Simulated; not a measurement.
Nudged elastic band run: ClF₃H₂OZr

Input file:

```yaml
crystal:
  periodic: [false, false, false]
  atoms:
    - { symbol: Zr, position_ang: [-0.090155, -0.072247, -0.036281] }
    - { symbol: F, position_ang: [-0.138672, 0.042579, 1.895] }
    - { symbol: F, position_ang: [1.61687, 0.293496, -0.80448] }
    - { symbol: O, position_ang: [-1.187274, 1.366619, -0.596498] }
    - { symbol: H, position_ang: [-1.745632, 2.074363, -0.915556] }
    - { symbol: F, position_ang: [-0.930054, -1.626844, -0.75452] }
    - { symbol: Cl, position_ang: [1.585226, -2.275673, 1.324633] }
    - { symbol: H, position_ang: [1.108991, -1.600092, 2.322001] }
basis:
  gaussian: { orbitals: def2-SVP }
hamiltonian:
  xc: pbe0
  dispersion: d4
neb:
  order_check: false
  images: 7
  f_tol: 0.03
  max_iterations: 60
  final_atoms:
    - { symbol: Zr, position_ang: [0.12597009, -0.47871651, -0.27241684] }
    - { symbol: F, position_ang: [0.92305468, 0.36054286, 1.84307323] }
    - { symbol: F, position_ang: [1.78810567, 0.23914089, -0.84475103] }
    - { symbol: O, position_ang: [-1.24929363, 0.80885471, -0.11692252] }
    - { symbol: H, position_ang: [-1.88878206, 1.51808255, -0.05964895] }
    - { symbol: F, position_ang: [-0.37601618, -1.49989458, -1.78647206] }
    - { symbol: Cl, position_ang: [0.09829655, -2.26462537, 1.40314936] }
    - { symbol: H, position_ang: [0.79796488, -0.48118356, 2.2682878] }
  initial_path:
    images:
      - { positions_ang: [[-0.090155, -0.072247, -0.036281], [-0.138672, 0.042579, 1.895], [1.61687, 0.293496, -0.80448], [-1.187274, 1.366619, -0.596498], [-1.745632, 2.074363, -0.915556], [-0.930054, -1.626844, -0.75452], [1.585226, -2.275673, 1.324633], [1.108991, -1.600092, 2.322001]] }
      - { positions_ang: [[-0.06794574, -0.05222092, -0.02568911], [-0.10462099, 0.01835294, 2.00506409], [1.67916933, 0.22952862, -0.76629293], [-1.13720458, 1.45205387, -0.60701025], [-1.79501354, 1.92513121, -0.90358284], [-0.92829369, -1.61906258, -0.74006866], [1.56007422, -2.2668631, 1.20255321], [1.01313499, -1.48471904, 2.2693255]] }
      - { positions_ang: [[-0.04573648, -0.03219484, -0.01509723], [-0.07056997, -0.00587311, 2.11512818], [1.74146866, 0.16556125, -0.72810585], [-1.08713515, 1.53748873, -0.6175225], [-1.84439509, 1.77589942, -0.89160968], [-0.92653339, -1.61128116, -0.72561733], [1.53492244, -2.2580532, 1.08047342], [0.91727898, -1.36934608, 2.21664999]] }
      - { positions_ang: [[-0.02352723, -0.01216875, -0.00450534], [-0.03651896, -0.03009917, 2.22519227], [1.80376799, 0.10159387, -0.68991878], [-1.03706573, 1.6229236, -0.62803475], [-1.89377663, 1.62666763, -0.87963653], [-0.92477308, -1.60349975, -0.71116599], [1.50977066, -2.2492433, 0.95839363], [0.82142297, -1.25397313, 2.16397449]] }
      - { positions_ang: [[-0.00131797, 0.00785733, 0.00608655], [-0.00246795, -0.05432522, 2.33525636], [1.86606733, 0.0376265, -0.6517317], [-0.9869963, 1.70835846, -0.638547], [-1.94315817, 1.47743583, -0.86766337], [-0.92301277, -1.59571833, -0.69671466], [1.48461888, -2.2404334, 0.83631384], [0.72556696, -1.13860017, 2.11129899]] }
      - { positions_ang: [[0.03050405, -0.11378613, -0.0635393], [0.22891271, 0.0493918, 2.21221058], [1.84657691, 0.08800509, -0.69998654], [-1.05257064, 1.48348252, -0.50814088], [-1.92956414, 1.48759751, -0.66565977], [-0.78626362, -1.57176239, -0.96915401], [1.1380383, -2.24648139, 0.97802272], [0.74366644, -0.97424602, 2.15054619]] }
      - { positions_ang: [[0.06232606, -0.23542959, -0.13316514], [0.46029336, 0.15310882, 2.0891648], [1.8270865, 0.13838369, -0.74824137], [-1.11814497, 1.25860659, -0.37773476], [-1.91597012, 1.49775919, -0.46365616], [-0.64951448, -1.54780645, -1.24159336], [0.79145772, -2.25252939, 1.1197316], [0.76176592, -0.80989186, 2.18979339]] }
      - { positions_ang: [[0.09414807, -0.35707305, -0.20279099], [0.69167402, 0.25682584, 1.96611901], [1.80759609, 0.18876229, -0.7964962], [-1.1837193, 1.03373065, -0.24732864], [-1.90237609, 1.50792087, -0.26165256], [-0.51276533, -1.52385052, -1.51403271], [0.44487713, -2.25857738, 1.26144048], [0.7798654, -0.64553771, 2.2290406]] }
      - { positions_ang: [[0.12597009, -0.47871651, -0.27241684], [0.92305468, 0.36054286, 1.84307323], [1.78810567, 0.23914089, -0.84475103], [-1.24929363, 0.80885471, -0.11692252], [-1.88878206, 1.51808255, -0.05964895], [-0.37601618, -1.49989458, -1.78647206], [0.09829655, -2.26462537, 1.40314936], [0.79796488, -0.48118356, 2.2682878]] }
```

Launched with:

```bash
$ dft run input.yaml --threads 4 --pin off --max-ram 5120MiB --backend cpu --events-out ev --progress --plain --runs-dir out
```

Output, in part (warnings, iteration lines, the closing report on the highest movable image, with atoms numbered from 0):

```
NEB end point (image 0): max|allowed force component| = 1.556e-2 eV/Å (the criterion of neb.relax_end_points is 1.000e-2)
NEB end point (image 8): max|allowed force component| = 2.772e-2 eV/Å (the criterion of neb.relax_end_points is 1.000e-2)
NEB iter   1: max|band force component| = 1.031e1 eV/Å  barrier→ = 2.6765 eV  barrier← = 2.7355 eV  Δτ_max = 0.2000 Å  (259 SCF iters)
NEB iter   2: max|band force component| = 2.572e0 eV/Å  barrier→ = 1.2979 eV  barrier← = 1.3569 eV  Δτ_max = 0.1990 Å  (239 SCF iters)
NEB iter   3: max|band force component| = 1.566e0 eV/Å  barrier→ = 0.6875 eV  barrier← = 0.7465 eV  Δτ_max = 0.2000 Å  (216 SCF iters)
NEB iter   4: max|band force component| = 7.280e-1 eV/Å  barrier→ = 0.4455 eV  barrier← = 0.5045 eV  Δτ_max = 0.1994 Å  (232 SCF iters)
NEB iter   5: max|band force component| = 7.538e-1 eV/Å  barrier→ = 0.3420 eV  barrier← = 0.4010 eV  Δτ_max = 0.1001 Å  (219 SCF iters)
NEB iter   6: max|band force component| = 3.504e-1 eV/Å  barrier→ = 0.2702 eV  barrier← = 0.3292 eV  CI = image 4  Δτ_max = 0.1675 Å  (218 SCF iters)
NEB iter   7: max|band force component| = 3.507e-1 eV/Å  barrier→ = 0.3263 eV  barrier← = 0.3853 eV  CI = image 4  Δτ_max = 0.0815 Å  (223 SCF iters)
NEB iter   8: max|band force component| = 2.445e-1 eV/Å  barrier→ = 0.2951 eV  barrier← = 0.3541 eV  CI = image 4  Δτ_max = 0.0820 Å  (224 SCF iters)
NEB iter   9: max|band force component| = 1.721e-1 eV/Å  barrier→ = 0.2728 eV  barrier← = 0.3318 eV  CI = image 4  Δτ_max = 0.0834 Å  (218 SCF iters)
NEB iter  10: max|band force component| = 1.645e-1 eV/Å  barrier→ = 0.2530 eV  barrier← = 0.3119 eV  CI = image 4  Δτ_max = 0.0413 Å  (217 SCF iters)
NEB iter  11: max|band force component| = 1.632e-1 eV/Å  barrier→ = 0.2451 eV  barrier← = 0.3040 eV  CI = image 4  Δτ_max = 0.0414 Å  (222 SCF iters)
NEB iter  12: max|band force component| = 1.699e-1 eV/Å  barrier→ = 0.2385 eV  barrier← = 0.2975 eV  CI = image 4  Δτ_max = 0.0208 Å  (222 SCF iters)
NEB iter  13: max|band force component| = 1.444e-1 eV/Å  barrier→ = 0.2358 eV  barrier← = 0.2948 eV  CI = image 4  Δτ_max = 0.0206 Å  (224 SCF iters)
NEB iter  14: max|band force component| = 1.169e-1 eV/Å  barrier→ = 0.2335 eV  barrier← = 0.2925 eV  CI = image 4  Δτ_max = 0.0206 Å  (217 SCF iters)
NEB iter  15: max|band force component| = 4.683e-2 eV/Å  barrier→ = 0.2316 eV  barrier← = 0.2906 eV  CI = image 4  Δτ_max = 0.0413 Å  (212 SCF iters)
NEB iter  16: max|band force component| = 1.533e-1 eV/Å  barrier→ = 0.2290 eV  barrier← = 0.2880 eV  CI = image 4  Δτ_max = 0.0207 Å  (217 SCF iters)
NEB iter  17: max|band force component| = 7.353e-2 eV/Å  barrier→ = 0.2283 eV  barrier← = 0.2872 eV  CI = image 4  Δτ_max = 0.0411 Å  (219 SCF iters)
NEB iter  18: max|band force component| = 4.761e-2 eV/Å  barrier→ = 0.2278 eV  barrier← = 0.2868 eV  CI = image 4  Δτ_max = 0.0410 Å  (222 SCF iters)
NEB iter  19: max|band force component| = 1.811e-1 eV/Å  barrier→ = 0.2276 eV  barrier← = 0.2866 eV  CI = image 4  Δτ_max = 0.0207 Å  (192 SCF iters)
NEB iter  20: max|band force component| = 6.145e-2 eV/Å  barrier→ = 0.2273 eV  barrier← = 0.2863 eV  CI = image 4  Δτ_max = 0.0415 Å  (219 SCF iters)
NEB iter  21: max|band force component| = 1.330e-1 eV/Å  barrier→ = 0.2269 eV  barrier← = 0.2858 eV  CI = image 4  Δτ_max = 0.0208 Å  (218 SCF iters)
NEB iter  22: max|band force component| = 3.235e-2 eV/Å  barrier→ = 0.2264 eV  barrier← = 0.2854 eV  CI = image 4  Δτ_max = 0.0412 Å  (216 SCF iters)
NEB iter  23: max|band force component| = 1.231e-1 eV/Å  barrier→ = 0.2261 eV  barrier← = 0.2851 eV  CI = image 4  Δτ_max = 0.0207 Å  (224 SCF iters)
NEB iter  24: max|band force component| = 6.550e-2 eV/Å  barrier→ = 0.2260 eV  barrier← = 0.2849 eV  CI = image 4  Δτ_max = 0.0207 Å  (210 SCF iters)
NEB iter  25: max|band force component| = 8.234e-2 eV/Å  barrier→ = 0.2259 eV  barrier← = 0.2848 eV  CI = image 4  Δτ_max = 0.0103 Å  (196 SCF iters)
NEB iter  26: max|band force component| = 3.938e-2 eV/Å  barrier→ = 0.2258 eV  barrier← = 0.2848 eV  CI = image 4  Δτ_max = 0.0206 Å  (198 SCF iters)
NEB iter  27: max|band force component| = 8.570e-2 eV/Å  barrier→ = 0.2258 eV  barrier← = 0.2847 eV  CI = image 4  Δτ_max = 0.0103 Å  (188 SCF iters)
NEB iter  28: max|band force component| = 2.327e-2 eV/Å  barrier→ = 0.2257 eV  barrier← = 0.2847 eV  CI = image 4  Δτ_max = 0.0000 Å  (399 SCF iters)
Total energy: -24016.03662671 eV, -882.5730673772 hartree
Atom 0 at     0.100848    -0.286914    -0.115150 Å, force     0.000938     0.000097    -0.000528 eV/Å
Atom 1 at    -0.118080    -0.095099     1.979607 Å, force     0.000275    -0.002449     0.000754 eV/Å
Atom 2 at     1.694461     0.279489    -0.966229 Å, force    -0.000042    -0.000310    -0.000723 eV/Å
Atom 3 at    -1.056475     1.180792    -0.387276 Å, force    -0.002046    -0.001649    -0.000307 eV/Å
Atom 4 at    -1.659617     1.921894    -0.450684 Å, force     0.002078     0.001801     0.000279 eV/Å
Atom 5 at    -0.757193    -1.659689    -1.097811 Å, force    -0.000367     0.000134     0.000706 eV/Å
Atom 6 at     1.419680    -2.099255     1.384744 Å, force     0.002477     0.000344    -0.000725 eV/Å
Atom 7 at     0.595677    -1.039017     2.087099 Å, force    -0.003313     0.002031     0.000545 eV/Å
Dipole moment:    -0.395511     0.480838     0.179422 e Å
```

The run converged. A vibrational analysis at the climbing image gives one clearly imaginary mode, 308i cm⁻¹: a first-order saddle point. The orbitals stay closed-shell, which can raise the energy where a bond breaks towards radicals; this wasn't checked here.

Final band (atoms are numbered from 1 in the order of the input):

```csv
image,path coordinate (Å),energy (kJ/mol),Cl7–H8 (Å),F2–H8 (Å)
0,0.00,0.0,1.30,2.11
1,0.30,1.2,1.30,1.90
2,0.60,5.3,1.32,1.70
3,0.91,13.9,1.36,1.47
4,1.21,21.8,1.52,1.19
5,1.81,13.1,1.84,0.99
6,2.41,7.5,1.94,0.97
7,3.02,-0.8,2.03,0.96
8,3.62,-5.7,2.10,0.95
```

Run time: 7.5 min on 4 threads of Arm Neoverse V1 (shared host), peak memory 0.29 GiB.
